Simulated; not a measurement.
Redistribution: CHBr3 + CH2F2 → CHBr2F + CH2BrF

Species: CHBr3 (bromoform) `BrC(Br)Br`, singlet; CH2F2 (difluoromethane) `FCF`, singlet; CHBr2F (dibromofluoromethane) `FC(Br)Br`, singlet; CH2BrF (bromofluoromethane) `FCBr`, singlet. The partners trade Br for F; both sit on C, so the bond types are kept.

Shapes, held fixed at every level: PBE0-D4/def2-TZVP. Programs: an electronic-structure code. The zero-point and thermal change to 298 K, harmonic and unscaled (PBE0-D4/def2-TZVP), is -0.8 kJ/mol.

Problem. Estimate ΔH(298 K) of this reaction.

Solution. The highest level, CCSD(T)/def2-TZVPP, gives ΔH(298 K) = +13.4 kJ/mol; the levels span +0.1 to +17.0. The column of differences is taken from that level and isn't an error. No measured value is set beside it here. Relativity is left out for Br. Outer-core shells of Br are correlated, in sets that cover them unevenly. Core time is wall time times threads, on shared x86 and Arm servers, and rough.

```csv
level,kind,ΔH(298 K) (kJ/mol),less CCSD(T)/def2-TZVPP,core time (sum over the molecules)
SPW92/def2-TZVPP,LDA,+0.2,-13.2,9.4 s
r2SCAN-D4/def2-TZVPP,meta-GGA,+0.1,-13.3,40 s
B3LYP-D4/def2-TZVPP,global hybrid,+5.4,-8.0,36 s
PBE0-D4/def2-TZVPP,global hybrid,+5.7,-7.7,25 s
wB97M-V/def2-TZVPP,range-separated hybrid,+5.9,-7.5,95 s
wB97X-V/def2-TZVPP,range-separated hybrid,+5.9,-7.5,63 s
CCSD/def2-SVP,coupled cluster or CI,+17.0,+3.6,–
CCSD(T)/def2-TZVPP,coupled cluster or CI,+13.4,0.0,14 min
```

Time and hardware: 36 timed runs behind this (inputs of 5 atoms) took 0.25 s to 2.4 min of wall time each (median 2.8 s), on 2 to 4 threads of Arm Neoverse V1 (where recorded). For example: PBE0-D4/def2-TZVPP single point (4 runs), 0.45 to 3.6 s each; PBE0-D4/def2-TZVP vibrational analysis (4 runs), 7 s to 1.9 min each. The times give a sense of scale, and aren't a controlled comparison. Some hosts were shared, so the times are rough. The program was a development build.
